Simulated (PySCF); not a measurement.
CH, charge +1, singlet, at a GFN2-xTB geometry (a state made from the parent by changing its charge). Base run: CCSD(T)/aug-cc-pVTZ (PySCF).

Input for PySCF:
```python
from pyscf import gto, scf, cc

mol = gto.M(
    atom='''
C    -0.00000000   -0.00000000   -0.17147693
H     0.00000000    0.00000000    1.02886157
''',
    basis='aug-cc-pvtz',
    charge=1,
    verbose=4,
    max_memory=1800,
)

mf = scf.RHF(mol)
mf.kernel()

mycc = cc.CCSD(mf, frozen=1)
mycc.kernel()
et = mycc.ccsd_t()
print('E(CCSD(T)) = %.10f' % (mycc.e_tot + et))
```

The base run was repeated with changes; each row names its change, and settings that it needs were set with it.

| change | ΔE vs base (mEh) | MP2 correlation (Eh) | CC correlation without the perturbative part (Eh) | basis functions |
|---|---|---|---|---|
| base | 0.000 | -0.08642 | -0.11604 | 69 |
| method = ccsd | 2.275 | -0.08642 | -0.11604 | 69 |
| method = mp2 | (withheld) | -0.08642 | - | 69 |
| method = cisd | 5.374 | - | - | 69 |

Problem. Complete the blanks.

Solution. 
- method = mp2, ΔE vs base (mEh): 31.905
